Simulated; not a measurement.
Start from `O[CH2][GaH][OH]` and change one element to get `OBCO`.

PBE0-D4/def2-TZVP geometries, multiplicity 1. Each molecule was computed in one conformer, which needn't be the lowest.

Scalar relativity is left out up to krypton.

```
                                      property  `O[CH2][GaH][OH]`
           HOMO energy (B3LYP/def2-TZVPP) / eV              -6.90
            HOMO energy (PBE0/def2-TZVPP) / eV              -7.09
             HOMO energy (PBE/def2-TZVPP) / eV              -5.70
zero-point energy (PBE0-D4/def2-TZVP) / kJ/mol              162.6
           HOMO–LUMO gap (PBE/def2-TZVPP) / eV               4.01
         HOMO energy (ωB97M-V/def2-TZVPP) / eV              -9.37
```

Question: Give the same properties after the change, and the shifts. (Estimate.)

Answer: The calculation gave: 
| property | `OBCO` | shift |
| --- | --- | --- |
| HOMO energy (B3LYP/def2-TZVPP) / eV | -7.41 | -0.51 |
| HOMO energy (PBE0/def2-TZVPP) / eV | -7.67 | -0.58 |
| HOMO energy (PBE/def2-TZVPP) / eV | -5.99 | -0.29 |
| zero-point energy (PBE0-D4/def2-TZVP) / kJ/mol | 183.1 | 20.5 |
| HOMO–LUMO gap (PBE/def2-TZVPP) / eV | 4.88 | 0.87 |
| HOMO energy (ωB97M-V/def2-TZVPP) / eV | -10.11 | -0.74 |

With PBE0 the HOMO falls by 0.58 eV and the LUMO rises by 0.82 eV, so the gap widens by about 1.40 eV. PBE moves the HOMO by -0.29 eV and ωB97M-V by -0.74 eV.

Positive LUMOs are unbound, so they and the gaps depend on the basis.

B3LYP here is the variant with VWN-RPA as its local correlation; programs differ in this.

Wall times of runs on species here (9 atoms): PBE0-D4/def2-TZVPP single point (2 runs), 1.9 to 2 s each; B97M-V/def2-TZVPP single point (2 runs), 7 s each; wB97M-V/def2-TZVPP single point (2 runs), 7.5 s each; PBE0-D4/def2-TZVP relaxation (2 runs), 30 to 49 s each; PBE0-D4/def2-TZVP vibrational analysis (2 runs), 75 s to 1.7 min each. They ran on 2 to 4 threads of Arm Neoverse V2. The hosts were shared, so the times are rough. The program was a development build.
